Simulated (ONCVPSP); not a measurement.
## What the settings do to the ONCV potential of actinium (Ac)

Base potential:

ONCVPSP 4.0.1 input, shortened (lines: element, Z, core and valence counts, functional; n l f; lmax; l rc ep ncon nbas qcut; lloc lpopt rc5 dvloc0; l nproj debl; icmod fcfact rcfact), PBE, scalar-relativistic:

```
  Ac 89.00   13    4        4      upf
    1    0    2.00
    2    0    2.00
    2    1    6.00
    3    0    2.00
    3    1    6.00
    3    2   10.00
    4    0    2.00
    4    1    6.00
    4    2   10.00
    4    3   14.00
    5    0    2.00
    5    1    6.00
    5    2   10.00
    6    0    2.00
    6    1    6.00
    6    2    1.00
    7    0    2.00
    3
    0    3.05    0.00    4    8    3.00
    1    2.85    0.00    4    7    5.70
    2    3.00    0.00    4    8    2.70
    3    3.05    0.30    3    7    4.20
    4    5    2.15    6.00
    0    2    0.60
    1    2    1.50
    2    2    3.20
    3    2    0.50
    1    0.55    0.00
```

In the f channel the program set the typed energies aside and used 0.001, 0.501 Ha.

All-electron outer shells of the reference configuration (PBE, scalar-relativistic, ld1.x):

| shell | level (eV) | outermost node (bohr) | outermost maximum (bohr) |
| --- | --- | --- | --- |
| 5d | -80.13 | 0.45 | 0.86 |
| 6s | -40.59 | 0.84 | 1.45 |
| 6p | -20.12 | 0.95 | 1.75 |
| 7s | -3.94 | 1.90 | 3.76 |
| 6d | -2.25 | 1.17 | 2.65 |

Cutoffs, loose and tight: the cutoffs (Ha) at which the residual kinetic energy of the hardest occupied pseudo-wave falls to 1 and 0.1 mHa per electron. They do not see the model core or the augmentation charge, which bear on the density cutoff. Test errors are all-electron minus pseudo excitation energies from the reference, over the configurations 6s2 6p6 6d1 7s1; 6s2 6p6 6d1 7s0; 6s2 6p6 6d0 7s0; 6s2 6p6 6d1.5 7s1.5. A dash means not determined; rows that change the core or the reference have their own tests. The largest error is taken over the tests solved by every variant that gives reliable tests at all: 6s2 6p6 6d1 7s0; 6s2 6p6 6d1 7s1; 6s2 6p6 6d1.5 7s1.5.

```csv
change,outcome,"cutoff, loose","cutoff, tight",bound ghosts,GHOST(+) flags above zero,largest test error (meV)
base,"generated, projector energies reset by the program",8.2 Ha,11 Ha,none,none,-21
f: rc 2.76,"generated, projector energies reset by the program",8.2 Ha,11 Ha,none,none,-21
d: qcut 3.6,"generated, projector energies reset by the program",8.2 Ha,11 Ha,none,none,-21
d: qcut 4.1,"generated, projector energies reset by the program",8.2 Ha,11 Ha,none,none,-21
"local potential polynomial inside 2.15 bohr (lpopt 5, dvloc0 7.5 Ha)","generated, projector energies reset by the program",8.2 Ha,11 Ha,none,none,-22
"local potential polynomial inside 2.10 bohr (lpopt 5, dvloc0 2 Ha)","generated, projector energies reset by the program",8.2 Ha,11 Ha,none,none,-21
f: nproj 3,"generated, projector energies reset by the program",8.2 Ha,11 Ha,none,none,-21
"all radii but the core radius scaled by about 1.05 (s 3.20, p 3.00, d 3.14, f 3.20 bohr); local potential polynomial inside 2.26 bohr (lpopt 5, dvloc0 6 Ha)","generated, projector energies reset by the program",8.0 Ha,10 Ha,none,none,-22
```

(1) What comes out with this change to the base: s: qcut 2.2; p: qcut 4.2; d: qcut 2; f: qcut 3.1?

(2) What comes out with this change to the base: p: rc 2.18?

Results:

(1) outcome: generated, projector energies reset by the program; cutoff, loose: 7.7 Ha; cutoff, tight: 23 Ha; bound ghosts: none; GHOST(+) flags above zero: none; largest test error (meV): -21.

(2) outcome: generated, projector energies reset by the program; cutoff, loose: 12 Ha; cutoff, tight: 14 Ha; bound ghosts: none; GHOST(+) flags above zero: none; largest test error (meV): -24.

Cost: 10 timed runs behind this needed 6.7 to 7.5 s of wall time each (median 6.9 s), on one thread (processor not recorded).
